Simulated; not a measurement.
Problem. The mean radii <r> (bohr) of the occupied orbitals of an atom or ion are listed with their occupations. Calculated with a radial shooting solver on a logarithmic mesh with Libxc functionals: Dirac Kohn-Sham, LDA (Slater exchange, Perdew-Zunger correlation), spin-unpolarised, spherical densities, finite nucleus; Fermi nuclear charge, rms radius of each element as measured or else 0.836 A^(1/3) + 0.57 fm.

orbital  occ.      <r>
1s1/2       2  0.01324
2s1/2       2  0.05473
2p1/2       2  0.04414
2p3/2       4  0.05464
3s1/2       2   0.1426
3p1/2       2   0.1337
3p3/2       4   0.1526
3d3/2       4   0.1313
3d5/2       6   0.1369
4s1/2       2   0.3094
4p1/2       2   0.3071
4p3/2       4   0.3443
4d3/2       4   0.3400
4d5/2       6   0.3510
4f5/2       6   0.3380
4f7/2       8   0.3434
5s1/2       2   0.6400
5p1/2       2   0.6637
5p3/2       4   0.7439
5d3/2       4   0.8288
5d5/2       6   0.8573
6s1/2       2    1.422
6p1/2       2    1.595
6p3/2       4    1.856
7s1/2       1    3.744
5f5/2       6    1.405

Name the element and its charge. Open shells, if any, fill j = l - 1/2 first.

Solution. Z = 94, plutonium, charge +1: Pu+ in [Rn] 5f6 7s1. The 1s radius gives Z: for a bare nucleus <r> = (2 gamma + 1)/(2Z) with gamma = sqrt(1 - (Z/c)^2), 0.01306 bohr for Z = 94, and screening makes it slightly larger (0.01324 here). The occupations add up to 93, and the charge is Z minus that.

Timing: the calculation behind this needed 0.26 s (wall time) on one thread (processor not recorded).
